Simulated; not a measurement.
Input for the program:
Input:
```yaml
crystal:
  periodic: [false, false, false]
  atoms:
    - {symbol: Cl, position_ang: [-0.00000000, -0.00000000, -0.46314092]}
    - {symbol: O, position_ang: [0.00000000, 0.00000000, 0.98417445]}
basis:
  gaussian:
    orbitals: 6-31G__.json
total_charge: 1
magnetization: {spin_polarized: true, initial_magnetization: 2}
correlation: {method: mp2, electrons: outside_noble_gas}
accuracy: high
```
The basis file holds 6-31G** in the JSON format of the Basis Set Exchange.

### Question
Predict the total energy from MP2/6-31G** run with an electronic-structure code.

### Answer
-534.125444 Ha

### Question
Give the MP2 correlation energy at the level MP2/6-31G**.

### Answer
-0.2798 Eh

### Question
What is the computed number of basis functions (MP2/6-31G**)?

### Answer
34
